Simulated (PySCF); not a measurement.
## Correlation energy of Po³⁺ (polonium, charge +3)

[Xe] 4f14 5d10 6s2 6p1, 2P determinant. Computed with PySCF 2.14 in x2c-TZVPPall with one added diffuse shell each of s, p, d, f type (12s8p7d4f, 99 functions), with scalar relativity by spin-free X2C-1e. Frozen: [Xe] 4f14 5d10; 3 electrons correlated.

```csv
level,correlation energy (mhartree)
CCSD,-36.65
(T),-0.31
CCSD(T),-36.96
```

Diagnostics: T1 = 0.0049, D1 = 0.0112, largest double amplitude 0.071.

**Question.** Is a single reference adequate?

**Answer.** Mostly. T1 lies below 0.03, but a double amplitude of this size points to a near-degeneracy that CCSD handles and MP2 describes poorly.
